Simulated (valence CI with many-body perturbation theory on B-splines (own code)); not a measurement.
## Fm⁹⁵⁺: electric-dipole lines

Computed by relativistic CI+MBPT: three valence electrons over a frozen Dirac-Fock core [He], radial functions for each j: 11 s, 11 p, 10 d, 8 f, 5 g, 2 h, with the one-electron correlation potential Σ1, the two-electron term Σ2, the three-electron term Σ3, Breit, model QED; selected CI, second order for the rest, scaled by the run's own slope (own B-spline code, finite nucleus).

The last digits are not significant, and no measured levels were compared; by estimate large intervals hold to a few tenths of a per cent, small ones and those within an open d or f shell to about a per cent.

Lines 151 to 200 of 560 in falling wavelength, among levels below 283830 × 10³ cm⁻¹, chosen from the strongest by gf and those to the six lowest levels. Wavelengths and rates use the calculated energies. Electric multipoles are in the length gauge, E1 and E2 with the static RPA response of the core. Weak lines are less certain than strong ones. Lines between different terms over intervals too small for the method are left out, as are lines whose strength nearly cancels. The highest levels of a list are the least certain.

Levels are named by their leading jj configuration (3d3/2^4 stands for four electrons in 3d with j = 3/2), which in mixed levels can hold well under half, so a name can repeat and another be missing. Letters in brackets count levels of one name in rising energy.

| λ vac (nm) | Upper | Lower | A (s⁻¹) | S (a.u.) with core polarisation | S without |
| --- | --- | --- | --- | --- | --- |
| 0.4475 | (2p1/2^2 5p3/2) J=3/2 | (2p1/2^2 4d5/2) J=5/2 | 2.28e+13 | 4.04e-03 | 4.04e-03 |
| 0.4474 | (2s 2p1/2 5p3/2) J=3/2 [a] | (2s 2p1/2 4d5/2) J=5/2 [a] | 2.32e+13 | 4.10e-03 | 4.10e-03 |
| 0.4472 | (2s^2 5p3/2) J=3/2 | (2s^2 4d5/2) J=5/2 | 2.25e+13 | 3.98e-03 | 3.98e-03 |
| 0.4470 | (2s 2p1/2 5p3/2) J=5/2 | (2s 2p1/2 4d5/2) J=7/2 | 2.01e+13 | 5.32e-03 | 5.32e-03 |
| 0.4401 | (2s^2 5g7/2) J=7/2 | (2s 2p3/2 3d3/2) J=5/2 [b] | 2.31e+13 | 7.78e-03 | 7.78e-03 |
| 0.4391 | (2s 2p1/2 5g7/2) J=7/2 [b] | (2p1/2 2p3/2 3d3/2) J=5/2 [b] | 1.08e+13 | 3.60e-03 | 3.60e-03 |
| 0.4377 | (2s 2p1/2 5g7/2) J=7/2 [b] | (2s 2p1/2 4f7/2) J=7/2 [b] | 7.75e+12 | 2.57e-03 | 2.57e-03 |
| 0.4377 | (2p1/2^2 5g7/2) J=7/2 | (2p1/2^2 4f7/2) J=7/2 | 1.26e+13 | 4.18e-03 | 4.18e-03 |
| 0.4376 | (2s 2p1/2 5g7/2) J=5/2 | (2s 2p1/2 4f7/2) J=5/2 | 1.30e+13 | 3.22e-03 | 3.22e-03 |
| 0.4375 | (2s 2p1/2 5g7/2) J=7/2 [a] | (2s 2p1/2 4f7/2) J=7/2 [a] | 1.26e+13 | 4.15e-03 | 4.15e-03 |
| 0.4373 | (2s^2 5g7/2) J=7/2 | (2s^2 4f7/2) J=7/2 | 1.26e+13 | 4.15e-03 | 4.15e-03 |
| 0.4373 | (2s 2p1/2 5g7/2) J=9/2 | (2s 2p1/2 4f7/2) J=9/2 | 1.20e+13 | 4.96e-03 | 4.96e-03 |
| 0.4361 | (2s 2p1/2 5g7/2) J=9/2 | (2p1/2 2p3/2 3d3/2) J=7/2 | 2.54e+13 | 1.04e-02 | 1.04e-02 |
| 0.4352 | (2s 2p1/2 5g9/2) J=7/2 | (2p1/2 2p3/2 3d3/2) J=5/2 [b] | 4.17e+13 | 1.36e-02 | 1.36e-02 |
| 0.4338 | (2s 2p1/2 5g9/2) J=9/2 [b] | (2s 2p1/2 4f7/2) J=7/2 [b] | 3.14e+14 | 1.27e-01 | 1.27e-01 |
| 0.4338 | (2s 2p1/2 5g9/2) J=7/2 | (2s 2p1/2 4f7/2) J=7/2 [b] | 2.06e+13 | 6.63e-03 | 6.63e-03 |
| 0.4338 | (2p1/2^2 5g9/2) J=9/2 | (2p1/2^2 4f7/2) J=7/2 | 3.60e+14 | 1.45e-01 | 1.45e-01 |
| 0.4337 | (2s 2p1/2 5g9/2) J=7/2 | (2s 2p1/2 4f7/2) J=5/2 | 2.95e+14 | 9.51e-02 | 9.51e-02 |
| 0.4336 | (2s 2p1/2 5g9/2) J=9/2 [a] | (2s 2p1/2 4f7/2) J=7/2 [a] | 3.58e+14 | 1.44e-01 | 1.44e-01 |
| 0.4335 | (2s^2 5g9/2) J=9/2 | (2s^2 4f7/2) J=7/2 | 3.59e+14 | 1.44e-01 | 1.44e-01 |
| 0.4334 | (2s 2p1/2 5g9/2) J=11/2 | (2s 2p1/2 4f7/2) J=9/2 | 3.59e+14 | 1.73e-01 | 1.73e-01 |
| 0.4334 | (2s 2p1/2 5g9/2) J=9/2 [b] | (2s 2p1/2 4f7/2) J=9/2 | 1.79e+13 | 7.19e-03 | 7.19e-03 |
| 0.4323 | (2s 2p1/2 5g9/2) J=9/2 [b] | (2p1/2 2p3/2 3d3/2) J=7/2 | 2.76e+13 | 1.10e-02 | 1.10e-02 |
| 0.4303 | (2p1/2^2 5f5/2) J=5/2 | (2p1/2^2 4d5/2) J=5/2 | 1.46e+13 | 3.44e-03 | 3.44e-03 |
| 0.4301 | (2s 2p1/2 5f5/2) J=5/2 [b] | (2s 2p1/2 4d5/2) J=5/2 [b] | 1.09e+13 | 2.56e-03 | 2.56e-03 |
| 0.4298 | (2s 2p1/2 5f5/2) J=5/2 [a] | (2s 2p1/2 4d5/2) J=5/2 [a] | 1.47e+13 | 3.45e-03 | 3.45e-03 |
| 0.4295 | (2s 2p1/2 5f5/2) J=7/2 | (2s 2p1/2 4d5/2) J=7/2 | 1.33e+13 | 4.16e-03 | 4.16e-03 |
| 0.4293 | (2s^2 5f5/2) J=5/2 | (2s^2 4d5/2) J=5/2 | 1.46e+13 | 3.41e-03 | 3.41e-03 |
| 0.4251 | (2p1/2^2 5g7/2) J=7/2 | (2p1/2^2 4f5/2) J=5/2 | 3.58e+14 | 1.08e-01 | 1.08e-01 |
| 0.4250 | (2s 2p1/2 5g7/2) J=5/2 | (2s 2p1/2 4f5/2) J=3/2 | 3.10e+14 | 7.04e-02 | 7.05e-02 |
| 0.4246 | (2s 2p1/2 5g7/2) J=7/2 [b] | (2s 2p1/2 4f5/2) J=5/2 [b] | 3.17e+14 | 9.59e-02 | 9.59e-02 |
| 0.4246 | (2s 2p1/2 5g7/2) J=5/2 | (2s 2p1/2 4f5/2) J=5/2 [b] | 3.77e+13 | 8.54e-03 | 8.54e-03 |
| 0.4245 | (2s 2p1/2 5g7/2) J=7/2 [a] | (2s 2p1/2 4f5/2) J=5/2 [a] | 3.46e+14 | 1.05e-01 | 1.05e-01 |
| 0.4240 | (2p1/2^2 5f7/2) J=7/2 | (2p1/2^2 4d5/2) J=5/2 | 2.14e+14 | 6.44e-02 | 6.44e-02 |
| 0.4239 | (2s 2p1/2 5f7/2) J=5/2 | (2s 2p1/2 4d5/2) J=3/2 | 1.90e+14 | 4.29e-02 | 4.29e-02 |
| 0.4239 | (2s^2 5g7/2) J=7/2 | (2s^2 4f5/2) J=5/2 | 3.34e+14 | 1.00e-01 | 1.00e-01 |
| 0.4238 | (2s 2p1/2 5g7/2) J=9/2 | (2s 2p1/2 4f5/2) J=7/2 | 3.27e+14 | 1.23e-01 | 1.23e-01 |
| 0.4238 | (2s 2p1/2 5g7/2) J=7/2 [b] | (2s 2p1/2 4f5/2) J=7/2 | 2.67e+13 | 8.01e-03 | 8.01e-03 |
| 0.4238 | (2s 2p1/2 5f7/2) J=7/2 [b] | (2s 2p1/2 4d5/2) J=5/2 [b] | 1.97e+14 | 5.93e-02 | 5.93e-02 |
| 0.4237 | (2s 2p1/2 5f7/2) J=5/2 | (2s 2p1/2 4d5/2) J=5/2 [b] | 2.32e+13 | 5.23e-03 | 5.23e-03 |
| 0.4235 | (2s 2p1/2 5f7/2) J=7/2 [a] | (2s 2p1/2 4d5/2) J=5/2 [a] | 2.14e+14 | 6.40e-02 | 6.40e-02 |
| 0.4232 | (2s 2p1/2 5f7/2) J=9/2 | (2s 2p1/2 4d5/2) J=7/2 | 2.13e+14 | 7.96e-02 | 7.96e-02 |
| 0.4230 | (2s 2p1/2 5f7/2) J=7/2 [b] | (2s 2p1/2 4d5/2) J=7/2 | 1.73e+13 | 5.17e-03 | 5.17e-03 |
| 0.4230 | (2s^2 5f7/2) J=7/2 | (2s^2 4d5/2) J=5/2 | 2.14e+14 | 6.39e-02 | 6.39e-02 |
| 0.4148 | (2p1/2^2 5d3/2) J=3/2 | (2p1/2^2 4p3/2) J=3/2 | 2.29e+13 | 3.23e-03 | 3.23e-03 |
| 0.4142 | (2s 2p1/2 5d3/2) J=5/2 | (2s 2p1/2 4p3/2) J=5/2 | 2.00e+13 | 4.20e-03 | 4.20e-03 |
| 0.4141 | (2s 2p1/2 5d3/2) J=3/2 [a] | (2s 2p1/2 4p3/2) J=3/2 [a] | 2.24e+13 | 3.14e-03 | 3.14e-03 |
| 0.4133 | (2s^2 5d3/2) J=3/2 | (2s^2 4p3/2) J=3/2 | 2.28e+13 | 3.18e-03 | 3.18e-03 |
| 0.4050 | (2s 2p1/2 5f5/2) J=3/2 | (2s 2p1/2 4d3/2) J=1/2 | 1.54e+14 | 2.02e-02 | 2.02e-02 |
| 0.4046 | (2s 2p1/2 5f5/2) J=5/2 [b] | (2s 2p1/2 4d3/2) J=3/2 [b] | 1.70e+14 | 3.34e-02 | 3.34e-02 |

The calculation behind this took 73 s on one thread of Arm Neoverse V2. The host was shared with other jobs.
